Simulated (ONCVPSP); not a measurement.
# Scattering properties, ONCV potential for V (Z = 23)

- Element: vanadium (V)
- Generator: ONCVPSP 4.0.1
- Type: optimised norm-conserving Vanderbilt (ONCV)
- Functional: Wu-Cohen
- Relativity: scalar-relativistic
- Frozen core: [Ar]
- Valence charge: 5
- Reference configuration: 3d4 4s1
- Partial waves: 4s: rc 2.40 bohr, ncon 4, nbas 8, qcut 2.1 1/bohr, 2 projectors, debl 3.2 Ha; p scattering state at 0.1 Ha: rc 2.45 bohr, ncon 4, nbas 7, qcut 3.5 1/bohr, 2 projectors, debl 2.4 Ha; 3d: rc 1.15 bohr, ncon 3, nbas 6, qcut 7.5 1/bohr, 3 projectors, debl 3.2 Ha
- Local potential: polynomial inside 0.90 bohr (lpopt 5, dvloc0 2 Ha)
- Core correction: none

The phase is arctan(r·R′/R) of the radial function R(r), unwrapped; energies in Ha, scanned from -2 to 5 Ha. A pole is an energy at which the radial function vanishes at the test radius. The pseudo phase is shifted by a multiple of π to meet the all-electron one at the reference energy, and phase errors are pseudo minus all-electron; the curves can meet again beyond the range given. Levels narrower than the energy grid can be missing from the lists of poles.

**Question.** For each channel, where are the poles, and over which energies does the pseudopotential scatter like the atom?

**Answer.**

```csv
channel,radius (bohr),reference energy (Ha),"poles, all-electron","poles, pseudo",unbroken range about the reference energy with phases within 0.05 rad,phase error 1 Ha above the reference energy (rad)
s,2.44,-0.14,1.47,"-1.82, 1.45, 4.98",-1.8 to 3.4,-0.004
p,2.49,0.10,"-1.45, 1.86","1.49, 1.91",-1.0 to 1.4,-0.024
d,1.17,-0.09,2.23,2.23,the whole range,-0.000
```

Note: ghosts flagged at negative energy: s at -49.8 eV, d at -110.1 eV; GHOST(+) flagged for p at 42.8 eV. A true bound ghost makes a file unfit for plane-wave use.

Phases in the s channel:

| E (Ha) | all-electron | pseudo |
| --- | --- | --- |
| -1.98 | 1.299 | 4.391 |
| -1.62 | 1.240 | 1.244 |
| -1.26 | 1.156 | 1.152 |
| -0.90 | 1.002 | 0.998 |
| -0.54 | 0.633 | 0.630 |
| -0.18 | -0.294 | -0.294 |
| 0.18 | -1.043 | -1.045 |
| 0.54 | -1.321 | -1.325 |
| 0.90 | -1.453 | -1.456 |
| 1.26 | -1.534 | -1.537 |
| 1.62 | -1.596 | -1.600 |
| 1.98 | -1.654 | -1.658 |
| 2.34 | -1.722 | -1.726 |
| 2.70 | -1.825 | -1.827 |
| 3.06 | -2.040 | -2.040 |
| 3.42 | -2.789 | -2.826 |
| 3.78 | -4.013 | -4.096 |
| 4.14 | -4.375 | -4.445 |
| 4.50 | -4.507 | -4.583 |
| 4.86 | -4.575 | -4.679 |

Time and hardware: the ONCVPSP run behind this took 6.1 s of wall time on one thread (processor not recorded). Launch command: `oncvpsp.x < V.dat > V.out`.
